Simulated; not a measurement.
Problem. The francium ion Fr+, [Rn]. Method: non-relativistic Kohn-Sham, exchange-only B88, spin-polarised, spherical densities, point nucleus; computed with a radial shooting solver on a logarithmic mesh with Libxc functionals. Every spin shell is full or empty, so the densities are truly spherical. Functionals are evaluated on that one density, not self-consistently. Rank these exchange functionals by their error against the exact value of the orbitals, and give that value: LDA, B88, PBE, revPBE, PW91, PW86, AM05, B86b, G96, EV93, APBE, TPSS, r2SCAN, Tao-Mo, MVS.

Solution. Exact: -394.214 hartree. From best to worst, with 100 (|E| - |E exact|)/|E exact| (equal figures are ties): PW91 0.00, B88 +0.02, MVS +0.03, B86b -0.05, APBE +0.19, r2SCAN -0.23, revPBE -0.30, PBE -0.38, G96 +0.43, PW86 -0.46, TPSS -0.49, EV93 -0.58, Tao-Mo -0.87, AM05 -3.53, LDA -3.71.

The calculation behind this took 0.44 s of wall time on one thread (processor not recorded).
